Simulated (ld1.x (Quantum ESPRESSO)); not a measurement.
## magnesium: TM pseudisation with PBEsol, scalar-relativistic reference atom.

magnesium (Mg), norm-conserving Troullier–Martins (Kleinman–Bylander form), made with ld1.x (Quantum ESPRESSO) 7.5 (PBEsol, scalar-relativistic). Core [He], reference 2s2 2p6 3s2 3p0. Waves: 2p (bound): rc 0.60 bohr; 3d channel at 0.1 Ry: rc 0.70 bohr; 2s (bound): rc 0.70 bohr. Local part: the s channel. Core correction: none.

Occupied shells without a wave of their own: 3s. They enter only through the test configuration that unscreens the potential.

All-electron outer shells of the reference configuration (PBEsol, scalar-relativistic, ld1.x):

```tsv
shell	level (eV)	outermost node (bohr)	outermost maximum (bohr)
1s	-1256.64	–	0.09
2s	-79.59	0.18	0.55
2p	-46.55	–	0.48
3s	-4.68	0.90	2.56
3p	-1.30	0.96	3.50
```

Calculated quality:

| Item | Value |
| --- | --- |
| Cutoffs needed | over 300 Ry and over 300 Ry (the cutoffs (Ry, on a coarse ladder) from which the occupation-weighted sum of valence levels, in a spherical-Bessel basis at the reference potential, stays within 10 and 1 mRy of its value at 400 Ry) |
| Ghost test | no extra level below or beside the all-electron valence levels (p, d, s, f tested) (spherical-Bessel basis up to 400 Ry, 20 bohr box) |
| Largest excitation error | -83 meV (all-electron minus pseudo) for 2s2 2p6 3s0 3p0, out of 7 test configurations |

Generation and tests took about 0.95 s on one core of a shared server CPU.
